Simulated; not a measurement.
Consider the ligand exchange at the Al–O bond: `[CH3][AlH][O][GaH2]` + HCl → `[CH3][AlH][Cl]` + `[OH][GaH2]`.

Isolated molecules relaxed with PBE0-D4/def2-TZVP; ΔE leaves out vibrations. CCSD(T)/CBS is the MP2 limit (def2-TZVPP, def2-QZVPP) plus CCSD(T) − MP2 in def2-TZVPP, frozen cores. This one scheme is used for every species. Functionals use def2-TZVPP. For Ga outer-core shells are correlated without core-valence functions, which leaves a few kJ/mol of doubt a bond. Scalar relativity is left out up to krypton. One conformer a species, not always the lowest.

```json
{"level": "LDA (SPW92)", "ΔE (kJ/mol)": "-20.5", "difference from CCSD(T)/CBS": "-2.0"}
{"level": "revPBE-D4", "ΔE (kJ/mol)": "-24.9", "difference from CCSD(T)/CBS": "-6.4"}
{"level": "r2SCAN-D4", "ΔE (kJ/mol)": "-21.2", "difference from CCSD(T)/CBS": "-2.7"}
{"level": "B97M-V", "ΔE (kJ/mol)": "-19.0", "difference from CCSD(T)/CBS": "-0.5"}
{"level": "PBE0-D4", "ΔE (kJ/mol)": "-24.1", "difference from CCSD(T)/CBS": "-5.6"}
{"level": "ωB97X-V", "ΔE (kJ/mol)": "-19.8", "difference from CCSD(T)/CBS": "-1.3"}
{"level": "ωB97M-V", "ΔE (kJ/mol)": "-20.1", "difference from CCSD(T)/CBS": "-1.6"}
{"level": "PBE-QIDH", "ΔE (kJ/mol)": "-21.2", "difference from CCSD(T)/CBS": "-2.7"}
{"level": "revPBE", "ΔE (kJ/mol)": "-28.4", "difference from CCSD(T)/CBS": "-9.9"}
{"level": "r2SCAN0", "ΔE (kJ/mol)": "-22.1", "difference from CCSD(T)/CBS": "-3.6"}
{"level": "MP2/def2-SVP", "ΔE (kJ/mol)": "-10.4", "difference from CCSD(T)/CBS": "8.1"}
{"level": "CCSD(T)/def2-SVP", "ΔE (kJ/mol)": "-10.0", "difference from CCSD(T)/CBS": "8.5"}
{"level": "SCS-MP2/def2-TZVPP", "ΔE (kJ/mol)": "-12.2", "difference from CCSD(T)/CBS": "6.3"}
{"level": "CCSD(T)/def2-TZVPP", "ΔE (kJ/mol)": "-13.2", "difference from CCSD(T)/CBS": "5.3"}
{"level": "HF/CBS(def2)", "ΔE (kJ/mol)": "-16.3", "difference from CCSD(T)/CBS": "2.2"}
{"level": "CCSD/CBS(def2)", "ΔE (kJ/mol)": "-18.2", "difference from CCSD(T)/CBS": "0.3"}
{"level": "CCSD(T)/CBS", "ΔE (kJ/mol)": "-18.5", "difference from CCSD(T)/CBS": "0"}
```

Largest T1 diagnostic among the species: 0.015.

At CCSD(T), def2-SVP lies +8.5 kJ/mol from the extrapolated value and def2-TZVPP +5.3 kJ/mol. Leaving LDA and LC-ωPBE aside and taking each functional with its dispersion term where it has one, the values, not all of them listed here, spread over 12.1 kJ/mol, from revPBE-D4 to CAM-B3LYP-D4. LDA lies +5.9 kJ/mol from PBE without D4.

CCSD(T)/CBS has its own doubt, a few kJ/mol and more with outer-core shells, so smaller differences from it don't rank the levels.

Wall times of runs on species here (2 to 10 atoms): revPBE-D4/def2-TZVPP single point (4 runs), 0.2 to 1.7 s each; PBE-D4/def2-TZVPP single point (4 runs), 0.25 to 2.4 s each; B3LYP-D4/def2-TZVPP single point (4 runs), 0.25 to 3 s each; wB97X-V/def2-TZVPP single point (4 runs), 0.6 to 6 s each; MP2/def2-QZVPP single point (2 runs), 7.5 to 11 s each; PBE0-D4/def2-TZVP vibrational analysis (4 runs), 1.5 to 75 s each. They ran on 2 to 4 threads of AMD EPYC 9R45 (where recorded). Some hosts were shared, and the program was a development build.
